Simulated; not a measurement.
Values are calculated unless marked as measured or tabulated.
Species: the plutonium ion Pu2+. Configuration: [Hg] 5f6 6p5.75 7p0.25 (fractional occupations, a model configuration).

Code: a radial shooting solver on a logarithmic mesh with Libxc functionals. Model: Dirac Kohn-Sham, Wu-Cohen GGA, spin-unpolarised, spherical densities, point nucleus; open shells are shared between the two j in proportion to 2j + 1.

Energy parts (eV):
| part | energy |
|---|---|
| total | -807888.90 |
| kinetic | 1003966.99 |
| electron-nucleus | -2097507.48 |
| Hartree | 299159.06 |
| exchange-correlation | -13507.46 |

Orbitals (lengths in bohr, moments of r in powers of bohr):
| orbital | occ. | eigenvalue (eV) | <r^2> | <r> | <r^4> | small-component weight |
|---|---|---|---|---|---|---|
| 1s1/2 | 2 | -122108.4 | 0.0002457 | 0.01320 | 1.740e-07 | 1.34e-01 |
| 2s1/2 | 2 | -23000.92 | 0.003608 | 0.05462 | 0.00002336 | 3.18e-02 |
| 2p1/2 | 2 | -22189.53 | 0.002476 | 0.04412 | 0.00001329 | 3.19e-02 |
| 2p3/2 | 4 | -17924.17 | 0.003639 | 0.05463 | 0.00002605 | 2.67e-02 |
| 3s1/2 | 2 | -5855.175 | 0.02337 | 0.1424 | 0.0008306 | 1.09e-02 |
| 3p1/2 | 2 | -5487.394 | 0.02096 | 0.1336 | 0.0007024 | 1.09e-02 |
| 3p3/2 | 4 | -4498.940 | 0.02706 | 0.1525 | 0.001146 | 9.36e-03 |
| 3d3/2 | 4 | -3923.524 | 0.02024 | 0.1313 | 0.0007213 | 9.26e-03 |
| 3d5/2 | 6 | -3725.574 | 0.02186 | 0.1369 | 0.0008287 | 8.88e-03 |
| 4s1/2 | 2 | -1519.793 | 0.1079 | 0.3089 | 0.01668 | 4.00e-03 |
| 4p1/2 | 2 | -1353.248 | 0.1074 | 0.3069 | 0.01691 | 3.90e-03 |
| 4p3/2 | 4 | -1092.711 | 0.1344 | 0.3440 | 0.02632 | 3.31e-03 |
| 4d3/2 | 4 | -829.6588 | 0.1331 | 0.3398 | 0.02727 | 3.10e-03 |
| 4d5/2 | 6 | -782.1207 | 0.1416 | 0.3508 | 0.03077 | 2.96e-03 |
| 4f5/2 | 6 | -436.0034 | 0.1335 | 0.3380 | 0.03160 | 2.62e-03 |
| 4f7/2 | 8 | -423.3848 | 0.1377 | 0.3433 | 0.03350 | 2.56e-03 |
| 5s1/2 | 2 | -350.2461 | 0.4576 | 0.6396 | 0.2934 | 1.31e-03 |
| 5p1/2 | 2 | -284.5954 | 0.4952 | 0.6639 | 0.3497 | 1.22e-03 |
| 5p3/2 | 4 | -221.2632 | 0.6209 | 0.7437 | 0.5510 | 1.01e-03 |
| 5d3/2 | 4 | -125.5933 | 0.7799 | 0.8285 | 0.9198 | 8.08e-04 |
| 5d5/2 | 6 | -116.1969 | 0.8341 | 0.8567 | 1.055 | 7.63e-04 |
| 5f5/2 | 2.57143 | -16.9433 | 2.260 | 1.351 | 11.39 | 3.43e-04 |
| 5f7/2 | 3.42857 | -15.8969 | 2.422 | 1.395 | 13.31 | 3.26e-04 |
| 6s1/2 | 2 | -63.4739 | 2.244 | 1.417 | 7.237 | 3.15e-04 |
| 6p1/2 | 1.91667 | -44.5559 | 2.820 | 1.584 | 11.79 | 2.50e-04 |
| 6p3/2 | 3.83333 | -34.5002 | 3.742 | 1.825 | 20.87 | 1.87e-04 |
| 7p1/2 | 0.0833333 | -11.1279 | 19.20 | 4.146 | 534.8 | 3.85e-05 |
| 7p3/2 | 0.166667 | -9.7909 | 24.27 | 4.668 | 839.8 | 3.10e-05 |

The highest occupied level is 7p3/2 at -9.791 eV. Summed over all electrons, <r^2> = 61.20 bohr^2, which gives a Langevin (diamagnetic) susceptibility term of -48.5 x 10^-6 cm^3/mol. The density falls to 0.001 e/bohr^3 at r = 3.91 bohr.

Timing: the run behind this took 0.22 s (wall time) on one thread of Arm Neoverse V2. The host was shared with other jobs, which can slow a run.
